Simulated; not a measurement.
Species: AlNH₅Cl, charge 0, singlet. AlNH5Cl (SMILES N.[Cl][AlH2]).
B3LYP-D3(BJ)/def2-TZVP minimum from the program:
```
N
H 1 1.0165
H 1 1.0168 2 108.22
H 1 1.0168 2 108.22 3 -116.08
Al 1 2.0508 2 113.39 3 121.96
H 5 1.5837 1 101.48 2 62.69
H 5 1.5837 6 121.09 1 111.09
Cl 5 2.1605 6 115.10 7 146.05
```
Charge 0, spin multiplicity 1.

Total energies in hartree. Open shells are spin-unrestricted; no spin-orbit coupling. Cores are frozen in correlated methods. No relativity. For partners of very few electrons the exact lower level stands in for a higher one.

| species | HF/cc-pV(T+d)Z | CCSD(T)/cc-pV(T+d)Z | HF/cc-pV(Q+d)Z | CCSD(T)/cc-pV(Q+d)Z | CCSD(T)/cc-pV(D+d)Z | CCSDT(Q)/cc-pV(D+d)Z |
|---|---|---|---|---|---|---|
| 1: AlNH5Cl (SMILES N.[AlH2][Cl]) | -758.94156 | -759.51513 | -758.95244 | -759.56636 | -759.34480 | -759.34633 |
| 2: Al (doublet) | -241.87908 | -241.93131 | -241.88044 | -241.93374 | -241.92191 | -241.92229 |
| 3: H (doublet) | -0.49981 | -0.49981 | -0.49995 | -0.49995 | -0.49928 | -0.49928 |
| 4: Cl (doublet) | -459.48556 | -459.67356 | -459.48916 | -459.69449 | -459.60403 | -459.60445 |
| 5: N (quartet) | -54.40069 | -54.51471 | -54.40372 | -54.52482 | -54.47850 | -54.47866 |

### Question
Work out the atomisation energy (electronic, to ground-state atoms) in kJ/mol: take Hartree-Fock from cc-pV(Q+d)Z, extrapolate the CCSD(T) correlation energy as X^-3 (X = 3, 4), and add CCSDT(Q) - CCSD(T) in cc-pV(D+d)Z. 1 hartree = 2625.5 kJ/mol.

### Answer

Species 1: correlation (64·(-0.61392) - 27·(-0.57357))/37 = -0.64336; step -0.00153; E1 = -758.95244 + (-0.64336) + (-0.00153) = -759.59733
Species 2: correlation (64·(-0.05330) - 27·(-0.05223))/37 = -0.05408; step -0.00038; E2 = -241.88044 + (-0.05408) + (-0.00038) = -241.93490
Species 3: correlation (64·(0.00000) - 27·(0.00000))/37 = 0.00000; step +0.00000; E3 = -0.49995 + (0.00000) + (+0.00000) = -0.49995
Species 4: correlation (64·(-0.20533) - 27·(-0.18800))/37 = -0.21798; step -0.00042; E4 = -459.48916 + (-0.21798) + (-0.00042) = -459.70756
Species 5: correlation (64·(-0.12110) - 27·(-0.11402))/37 = -0.12627; step -0.00016; E5 = -54.40372 + (-0.12627) + (-0.00016) = -54.53015
-1·E1 +1·E2 +5·E3 +1·E4 +1·E5 = 0.92497 hartree = 2428.5 kJ/mol.
